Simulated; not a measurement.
Reactions of C3H7GeN (`[CH3][GeH]([CH3])[C]#N`).

Computed with an electronic-structure code on PBE0-D4/def2-TZVP structures; ΔE is electronic, products minus reactants. CCSD(T)/CBS adds triple-zeta CCSD(T) − MP2 to the extrapolated MP2 energy (def2 sets, frozen cores). This one scheme is used for every species, atoms too. DFT in def2-TZVPP. B3LYP here is the variant with VWN-RPA as its local correlation; programs differ in this. Open shells (•) are unrestricted, without spin–orbit coupling. Spin–orbit coupling would lower the free atoms: a little for C; clearly for Ge. def2 core potentials past Kr. For Br, Ga, Ge, In outer-core shells are correlated without core-valence functions, so the limit isn't a true one: a few kJ/mol of doubt a bond, and 10 to 20 or more in all where bonds break to atoms. Scalar relativity is left out up to krypton. One conformer a species, not always the lowest.

```json
{"reaction": "`[CH3][GeH]([CH3])[C]#N` + H₂ → `[CH3][GeH2][CH3]` + `C#N`", "B3LYP-D4 (eV)": "0.20", "HF/CBS(def2) (eV)": "0.08", "ωB97M-V (eV)": "0.21", "CCSD(T)/CBS(def2) (eV)": "0.21"}
{"reaction": "`[CH3][GeH]([CH3])[C]#N` → 3 C• + Ge• + 7 H• + N•", "B3LYP-D4 (eV)": "47.99", "HF/CBS(def2) (eV)": "34.83", "ωB97M-V (eV)": "48.06", "CCSD(T)/CBS(def2) (eV)": "48.07"}
{"reaction": "`[CH3][GeH]([CH3])[C]#N` + `FC1N[SiH2]1` → `CN1[SiH2]C1F` + `[CH3][GeH2][C]#N`", "B3LYP-D4 (eV)": "0.55", "HF/CBS(def2) (eV)": "0.54", "ωB97M-V (eV)": "0.62", "CCSD(T)/CBS(def2) (eV)": "0.64"}
{"reaction": "`[CH3][GeH]([CH3])[C]#N` + SiH₄ → `[CH3][GeH]([CH3])[SiH3]` + `C#N`", "B3LYP-D4 (eV)": "0.25", "HF/CBS(def2) (eV)": "0.48", "ωB97M-V (eV)": "0.30", "CCSD(T)/CBS(def2) (eV)": "0.26"}
{"reaction": "`[CH3][GeH]([CH3])[C]#N` + HBr → `[CH3][GeH]([CH3])[Br]` + `C#N`", "B3LYP-D4 (eV)": "-0.63", "HF/CBS(def2) (eV)": "-0.66", "ωB97M-V (eV)": "-0.62", "CCSD(T)/CBS(def2) (eV)": "-0.62"}
{"reaction": "`[CH3][GeH]([CH3])[C]#N` + `[CH3][Ga]([Cl])[Cl]` → `[CH3][GeH]([CH3])[CH3]` + `N#[C][Ga]([Cl])[Cl]`", "B3LYP-D4 (eV)": "0.32", "HF/CBS(def2) (eV)": "0.29", "ωB97M-V (eV)": "0.31", "CCSD(T)/CBS(def2) (eV)": "0.31"}
{"reaction": "`[CH3][GeH]([CH3])[C]#N` + `[CH3][In]([F])[GeH3]` → `[CH3][Ge]([CH3])([CH3])[C]#N` + `[F][InH][GeH3]`", "B3LYP-D4 (eV)": "-0.07", "HF/CBS(def2) (eV)": "-0.10", "ωB97M-V (eV)": "-0.09", "CCSD(T)/CBS(def2) (eV)": "-0.04"}
{"reaction": "`[CH3][GeH]([CH3])[C]#N` + CH₄ → `[CH3][GeH]([CH3])[CH3]` + `C#N`", "B3LYP-D4 (eV)": "0.62", "HF/CBS(def2) (eV)": "0.70", "ωB97M-V (eV)": "0.60", "CCSD(T)/CBS(def2) (eV)": "0.58"}
{"reaction": "`[CH3][GeH]([CH3])[C]#N` → `CC#N` + `[CH3][GeH]`", "B3LYP-D4 (eV)": "1.81", "HF/CBS(def2) (eV)": "1.76", "ωB97M-V (eV)": "1.96", "CCSD(T)/CBS(def2) (eV)": "2.07"}
{"reaction": "`[CH3][GeH]([CH3])[C]#N` + `BN[SiH2]F` → `BN(C)[SiH2]F` + `[CH3][GeH2][C]#N`", "B3LYP-D4 (eV)": "0.71", "HF/CBS(def2) (eV)": "0.75", "ωB97M-V (eV)": "0.74", "CCSD(T)/CBS(def2) (eV)": "0.76"}
```

Largest T1 diagnostic: 0.015, for `[F][InH][GeH3]`.

Wall times of runs on species here (2 to 15 atoms): PBE0-D4/def2-TZVPP single point (22 runs), 0.05 to 12 s each on 2 to 4 threads, plus one NVIDIA H100 GPU for one of the runs; B3LYP-D4/def2-TZVPP single point (22 runs), 0.1 to 20 s each on 2 to 4 threads, plus one NVIDIA H100 GPU for one of the runs; B97M-V/def2-TZVPP single point (18 runs), 0.15 to 22 s each on 2 to 4 threads; PBE0-D4/def2-TZVP relaxation (22 runs), 0.15 s to 1.7 min each on 2 to 4 threads, plus one NVIDIA H100 GPU for 3 of the runs; CCSD(T)/def2-TZVPP single point (22 runs), 0.1 s to 5.4 min each on 2 to 4 threads, plus one NVIDIA H100 GPU for 5 of the runs; PBE0-D4/def2-TZVP vibrational analysis (18 runs), 0.15 s to 6 min each on 2 to 4 threads, plus one NVIDIA H100 GPU for one of the runs. They ran on various AMD EPYC, Arm Neoverse and Intel Xeon processors (where recorded). Some hosts and some GPUs were shared, and the program was a development build.
